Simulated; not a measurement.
Reaction (redistribution): `C[O][Hf]([NH2])([OH])[OH]` + `O[Si](F)([SiH3])Cl` → `[NH2][Hf]([OH])([OH])[F]` + `CO[Si](O)([SiH3])Cl`

Isolated molecules relaxed with PBE0-D4/def2-TZVP; ΔE leaves out vibrations. CCSD(T)/CBS adds triple-zeta CCSD(T) − MP2 to the extrapolated MP2 energy (def2 sets, frozen cores). DFT in def2-TZVPP. B3LYP here is the variant with VWN-RPA as its local correlation; programs differ in this. Elements past krypton have def2 core potentials. For Hf outer-core shells are correlated without core-valence functions, which leaves a few kJ/mol of doubt a bond. One conformer a species, not always the lowest.

```json
{"level": "PBE-D4", "ΔE (kcal/mol)": "-3.9", "difference from CCSD(T)/CBS": "-1.1"}
{"level": "r2SCAN-D4", "ΔE (kcal/mol)": "-3.8", "difference from CCSD(T)/CBS": "-1.0"}
{"level": "PBE0-D4", "ΔE (kcal/mol)": "-3.8", "difference from CCSD(T)/CBS": "-1.0"}
{"level": "ωB97M-V", "ΔE (kcal/mol)": "-3.8", "difference from CCSD(T)/CBS": "-1.0"}
{"level": "r2SCAN", "ΔE (kcal/mol)": "-3.5", "difference from CCSD(T)/CBS": "-0.7"}
{"level": "B3LYP", "ΔE (kcal/mol)": "-2.3", "difference from CCSD(T)/CBS": "0.5"}
{"level": "SCS-MP2/def2-TZVPP", "ΔE (kcal/mol)": "-2.1", "difference from CCSD(T)/CBS": "0.7"}
{"level": "CCSD/def2-TZVPP", "ΔE (kcal/mol)": "-2.3", "difference from CCSD(T)/CBS": "0.5"}
{"level": "CCSD(T)/def2-TZVPP", "ΔE (kcal/mol)": "-2.4", "difference from CCSD(T)/CBS": "0.4"}
{"level": "HF/CBS(def2)", "ΔE (kcal/mol)": "-2.1", "difference from CCSD(T)/CBS": "0.7"}
{"level": "CCSD(T)/CBS", "ΔE (kcal/mol)": "-2.8", "difference from CCSD(T)/CBS": "0"}
```

Largest T1 diagnostic among the species: 0.015.

The D4 term adds −1.3 kcal/mol with B3LYP and −0.7 kcal/mol with PBE0; it sums over pairs of atoms, weighted by their polarisabilities, and B3LYP, whose exchange is more repulsive, gets the larger term.

CCSD(T)/CBS has its own doubt, a few kJ/mol and more with outer-core shells, so smaller differences from it don't rank the levels.

Wall-clock times of runs on species here (9 to 13 atoms): PBE-D4/def2-TZVPP single point (4 runs), 1.6 to 6.5 s each on 2 to 4 threads, plus one NVIDIA H100 GPU for 2 of the runs; PBE0-D4/def2-TZVP vibrational analysis (2 runs), 81 s to 2.5 min each on 2 to 4 threads, plus one NVIDIA H100 GPU for one of the runs. They ran on AMD EPYC 7R13 or Intel Xeon Platinum 8488C (where recorded). Some hosts and some GPUs were shared, so the times are rough. The program was a development build.
